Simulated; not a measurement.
Neutral oganesson, 118 electrons, occupied as [Rn] 5f14 6d10 7s2 7p6 (a chosen configuration; the ground configuration is not known).

Method: scalar-relativistic Kohn-Sham, BLYP, spin-polarised, spherical densities, finite nucleus; Fermi nuclear charge, rms radius 6.14 fm (estimated from 0.836 A^(1/3) + 0.57 fm); computed with a radial shooting solver on a logarithmic mesh with Libxc functionals.

Energy parts (eV):
part                       energy
total                 -1473741.54
kinetic                2056613.11
electron-nucleus      -4022075.26
Hartree                 512347.45
exchange-correlation    -20626.84

Orbitals (lengths in bohr, moments of r in powers of bohr; <r^-3> diverges for s and p1/2; r(max) is where P^2 peaks):
orbital  occ.  eigenvalue (eV)  <r^-3>       <r>      <r^4>    r(max)
1s          2        -222707.1       -  0.008801  4.361e-08  0.004488
2s          2        -46630.25       -   0.03707  5.091e-06   0.03068
2p          6        -33540.99  151000   0.03876  7.047e-06   0.02960
3s          2        -12673.54       -   0.09760  0.0001844   0.08998
3p          6        -9208.688   40700    0.1092  0.0003032    0.1006
3d         10        -7341.120    3268    0.1015  0.0002503   0.08393
4s          2        -3732.841       -    0.2081   0.003417    0.2001
4p          6        -2614.811   12100    0.2385   0.006021    0.2291
4d         10        -1906.416   922.7    0.2469   0.007370    0.2324
4f         14        -1279.170   216.4    0.2330   0.006471    0.1949
5s          2        -1032.773       -    0.4068    0.04731    0.3962
5p          6        -655.1464    3606    0.4780    0.09173    0.4618
5d         10        -391.4294   247.8    0.5352     0.1516    0.5062
5f         14        -154.5812   45.69    0.6111     0.2938    0.5454
6s          2        -221.5697       -    0.8024     0.7071    0.7668
6p          6        -111.7633   837.1     1.000      1.754    0.9348
6d         10         -35.8780   41.31     1.300      5.599     1.147
7s          2         -27.6070       -     1.791      18.71     1.615
7p          6          -6.9470   92.92     2.709      114.7     2.262

The highest occupied level is 7p at -6.947 eV. The electron density at the nucleus is 7.187e+07 e/bohr^3 (large components only). The density falls to 0.001 e/bohr^3 at r = 4.80 bohr. Summed over all electrons, <r^2> = 98.17 bohr^2, which gives a Langevin (diamagnetic) susceptibility term of -77.8 x 10^-6 cm^3/mol.

Timing: the calculation behind this needed 0.33 s of wall time on one thread (processor not recorded).
